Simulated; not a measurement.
Reactions of `CCC(CC)(CC)CC`.

Gas-phase electronic energies from the program, PBE0-D4/def2-TZVP geometries. CCSD(T)/CBS is the MP2 limit (def2-TZVPP, def2-QZVPP) plus CCSD(T) − MP2 in def2-TZVPP, frozen cores. This one scheme is used for every species. Functionals use def2-TZVPP. For Ti outer-core shells are correlated without core-valence functions, which leaves a few kJ/mol of doubt a bond. Scalar relativity is left out up to krypton. One conformer a species, not always the lowest.

```
                                                                                  reaction  ωB97M-V (kJ/mol)  ωB97X-V (kJ/mol)  CCSD(T)/CBS(def2) (kJ/mol)
                                             `CCC(CC)(CC)CC` + CH₄ → `CCC(C)(CC)CC` + `CC`                 5                 4                           6
`CCC(CC)(CC)CC` + `[OH][Ti]([SH])([Cl])[Cl]` → `C[O][Ti]([SH])([Cl])[Cl]` + `CCC(C)(CC)CC`                29                25                          27
                                         `CCC(CC)(CC)CC` + `S=CS` → `CCSC=S` + `CCC(CC)CC`                 3                 0                           2
                                         `CCC(CC)(CC)CC` + `C=CS` → `C=CSCC` + `CCC(CC)CC`                -2                -4                          -2
                                                     `CCC(CC)(CC)CC` → `CC(C)C(C)C(C)(C)C`                 0                 1                          -1
                        `CCC(CC)(CC)CC` + `C#[C][AlH2]` → `C#[C][AlH][CH2]C` + `CCC(CC)CC`               -27               -26                         -25
```

Largest T1 diagnostic: 0.026, for `[OH][Ti]([SH])([Cl])[Cl]`, so its coupled-cluster energy is less sure.

Wall-clock times of runs on species here (5 to 29 atoms): PBE0-D4/def2-TZVPP single point (14 runs), 0.25 to 11 s each on 2 to 6 threads, plus one NVIDIA H100 GPU for 6 of the runs; CCSD(T)/def2-QZVPP single point (3 runs), 4.8 s to 5.6 min each on 2 to 4 threads. They ran on various AMD EPYC, Arm Neoverse and Intel Xeon processors (where recorded). Some hosts and some GPUs were shared, and the program was a development build.
